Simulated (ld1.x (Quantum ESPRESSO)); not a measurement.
## Pseudopotential generation for Ga (Z = 31): RRKJ, PBE, scalar-relativistic.

gallium, norm-conserving RRKJ (Kleinman–Bylander form), made with ld1.x (Quantum ESPRESSO) 7.5 (PBE, scalar-relativistic). Core [Ar] 3d10, reference 4s1 4p2. Waves: 4s (bound): rc 1.40 bohr; 4p (bound): rc 2.40 bohr; 4d channel at 0.3 Ry: rc 2.25 bohr. Local part: all-electron potential smoothed inside 2.00 bohr (lloc = -1). Core correction: a·sin(br)/r model core inside 0.75 bohr. rho0 = 0.001.

All-electron outer shells of the reference configuration (PBE, scalar-relativistic, ld1.x):

```
shell  level (eV)  outermost node (bohr)  outermost maximum (bohr)
   3p     -100.79                   0.24                      0.56
   3d      -21.04                      –                      0.53
   4s      -10.04                   0.80                      1.87
   4p       -3.35                   0.87                      2.47
```

**Question.** Is a potential produced?

**Answer.** No. ld1.x (Quantum ESPRESSO) 7.5 stopped with "compute_chi: n is too large": the Bessel-function wave could not be built (negative determinant in compute_phi), and the routine for χ then failed on it.

Cost: the calculation behind this lasted 0.61 s of wall time on one thread (processor not recorded).
